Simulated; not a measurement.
Lr40+, configuration [Kr] 4d10 4f14 5s2 5p1.

Method: Dirac Kohn-Sham, PBE, spin-unpolarised, spherical densities, point nucleus; open shells are shared between the two j in proportion to 2j + 1; computed with a radial shooting solver on a logarithmic mesh with Libxc functionals.

Energy parts (eV):
| part | energy |
|---|---|
| total | -1005815.91 |
| kinetic | 1344059.20 |
| electron-nucleus | -2607239.36 |
| Hartree | 271983.80 |
| exchange-correlation | -14619.54 |

Orbitals (lengths in bohr, moments of r in powers of bohr; <r^-3> diverges for s and p1/2):
orbital	occ.	eigenvalue (eV)	<r^-3>	<r^4>	small-component weight
1s1/2	2	-155288.7	-	1.034e-07	1.68e-01
2s1/2	2	-31476.37	-	0.00001315	4.06e-02
2p1/2	2	-30481.65	-	7.244e-06	4.07e-02
2p3/2	4	-23629.56	53750	0.00001716	3.25e-02
3s1/2	2	-9234.847	-	0.0004655	1.42e-02
3p1/2	2	-8789.582	-	0.0003865	1.41e-02
3p3/2	4	-7157.053	14100	0.0007194	1.17e-02
3d3/2	4	-6498.537	2541	0.0004401	1.16e-02
3d5/2	6	-6192.587	1814	0.0005201	1.10e-02
4s1/2	2	-3459.383	-	0.008628	5.48e-03
4p1/2	2	-3253.103	-	0.008493	5.37e-03
4p3/2	4	-2791.679	4093	0.01430	4.47e-03
4d3/2	4	-2478.955	715.8	0.01366	4.26e-03
4d5/2	6	-2397.148	496.6	0.01554	4.06e-03
4f5/2	6	-1988.511	133.4	0.01271	3.73e-03
4f7/2	8	-1964.610	123.0	0.01347	3.65e-03
5s1/2	2	-1714.972	-	0.09981	2.34e-03
5p1/2	0.333333	-1622.354	-	0.1065	2.26e-03
5p3/2	0.666667	-1463.703	1466	0.1588	1.99e-03

The highest occupied level is 5p3/2 at -1463.7 eV. The density falls to 0.001 e/bohr^3 at r = 1.15 bohr.

Cost: the calculation behind this took 0.13 s (wall time) on one thread (processor not recorded).
